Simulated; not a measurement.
Values are calculated unless marked as measured or tabulated.
Cf, 98 electrons, occupied as [Rn] 5f8.5 7s2 7p1.5 (fractional occupations, a model configuration). Code: a radial shooting solver on a logarithmic mesh with Libxc functionals. Model: Dirac Kohn-Sham, PBE, spin-unpolarised, spherical densities, point nucleus; open shells are shared between the two j in proportion to 2j + 1.

Normalised radial functions P(r) = r R(r) (large component), r in bohr:

r	6p3/2	7s1/2	7p1/2
0.0007114	0.0008	0.0237	0.0035
0.0009955	0.0016	0.0288	0.0047
0.001382	0.0028	0.0344	0.0062
0.001918	0.0051	0.0403	0.0083
0.002685	0.0091	0.0457	0.0113
0.003727	0.0159	0.0492	0.0154
0.005173	0.0273	0.0489	0.0211
0.007239	0.0459	0.0418	0.0289
0.01005	0.0731	0.0252	0.0383
0.01395	0.1092	-0.0022	0.0481
0.01952	0.1492	-0.0381	0.0547
0.0271	0.1731	-0.0676	0.0507
0.03762	0.1494	-0.0685	0.0277
0.05264	0.0425	-0.0190	-0.0180
0.07308	-0.1256	0.0629	-0.0649
0.1014	-0.2361	0.1016	-0.0684
0.142	-0.1129	0.0151	0.0062
0.1971	0.2024	-0.1222	0.0957
0.2736	0.3136	-0.0945	0.0676
0.3828	-0.0755	0.1252	-0.0885
0.5314	-0.4751	0.1767	-0.1417
0.7377	-0.2053	-0.1006	0.0389
1.032	0.5389	-0.3098	0.2340
1.433	0.9183	-0.0818	0.1560
1.989	0.7167	0.3681	-0.1544
2.784	0.3161	0.6227	-0.4551
3.864	0.0818	0.5316	-0.5413
5.364	0.0107	0.2714	-0.4022
7.507	0.0005	0.0764	-0.1874
10.42	0.0000	0.0113	-0.0543
14.47	0.0000	0.0007	-0.0083

6p3/2: eigenvalue -29.080 eV, 4 radial nodes at r = 0.0576, 0.161, 0.365, 0.813 bohr, <r> = 1.67 bohr, 90 % of the charge inside 2.41 bohr. 7s1/2: eigenvalue -6.971 eV, 6 radial nodes at r = 0.0136, 0.0571, 0.147, 0.320, 0.669, 1.52 bohr, <r> = 3.42 bohr, 90 % of the charge inside 4.97 bohr. 7p1/2: eigenvalue -3.216 eV, 5 radial nodes at r = 0.0468, 0.139, 0.320, 0.700, 1.72 bohr, <r> = 4.35 bohr, 90 % of the charge inside 6.44 bohr.

Time and hardware: the calculation behind this took 0.31 s on one thread (processor not recorded).
